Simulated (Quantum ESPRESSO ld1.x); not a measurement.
Species: Pa28+. Configuration: [Kr] 4d10 4f14 5s2 5p1.

Calculated with ld1.x of Quantum ESPRESSO 7.5: scalar-relativistic Kohn-Sham, LDA (Slater exchange, VWN5 correlation), spin-polarised, spherical densities, point nucleus; open shells are filled with parallel spins first.

Energy parts (hartree):
| part | energy |
|---|---|
| total | -26856.711 |
| kinetic | 31525.810 |
| electron-nucleus | -66143.465 |
| Hartree | 8180.451 |
| exchange-correlation | -419.506 |

Orbitals (lengths in bohr, moments of r in powers of bohr; r(max) is where P^2 peaks; r(90%) holds 90 % of the orbital's charge):
| orbital | occ. | eigenvalue (hartree) | <r> | r(max) | r(90%) |
|---|---|---|---|---|---|
| 1s up | 1 | -4180.27 | 0.01387 | 0.0083 | 0.0256 |
| 1s down | 1 | -4180.25 | 0.01387 | 0.0083 | 0.0256 |
| 2s up | 1 | -801.300 | 0.05823 | 0.049 | 0.0909 |
| 2s down | 1 | -801.292 | 0.05823 | 0.049 | 0.0909 |
| 2p up | 3 | -672.770 | 0.05412 | 0.042 | 0.0885 |
| 2p down | 3 | -672.759 | 0.05412 | 0.042 | 0.0885 |
| 3s up | 1 | -221.919 | 0.1501 | 0.139 | 0.220 |
| 3s down | 1 | -221.910 | 0.1501 | 0.139 | 0.220 |
| 3p up | 3 | -186.131 | 0.1541 | 0.141 | 0.230 |
| 3p down | 3 | -186.122 | 0.1541 | 0.141 | 0.230 |
| 3d up | 5 | -154.716 | 0.1400 | 0.116 | 0.217 |
| 3d down | 5 | -154.707 | 0.1400 | 0.116 | 0.217 |
| 4s up | 1 | -75.8018 | 0.3237 | 0.309 | 0.462 |
| 4s down | 1 | -75.7875 | 0.3236 | 0.309 | 0.462 |
| 4p up | 3 | -63.9959 | 0.3471 | 0.329 | 0.500 |
| 4p down | 3 | -63.9795 | 0.3470 | 0.329 | 0.500 |
| 4d up | 5 | -52.0127 | 0.3580 | 0.332 | 0.528 |
| 4d down | 5 | -51.9938 | 0.3578 | 0.332 | 0.527 |
| 4f up | 7 | -39.2937 | 0.3493 | 0.285 | 0.537 |
| 4f down | 7 | -39.2736 | 0.3490 | 0.285 | 0.536 |
| 5s up | 1 | -35.1866 | 0.6293 | 0.620 | 0.877 |
| 5s down | 1 | -35.0954 | 0.6287 | 0.620 | 0.876 |
| 5p up | 1 | -30.9343 | 0.6811 | 0.671 | 0.952 |
| 5p down | 0 | -30.8346 | 0.6807 | 0.671 | 0.952 |

The highest occupied level is 5p up at -841.77 eV. Summed over all electrons, <r^2> = 6.380 bohr^2, which gives a Langevin (diamagnetic) susceptibility term of -5.05 x 10^-6 cm^3/mol. The density falls to 0.001 e/bohr^3 at r = 1.41 bohr.

Run time: the run behind this took 0.81 s on one thread (processor not recorded).
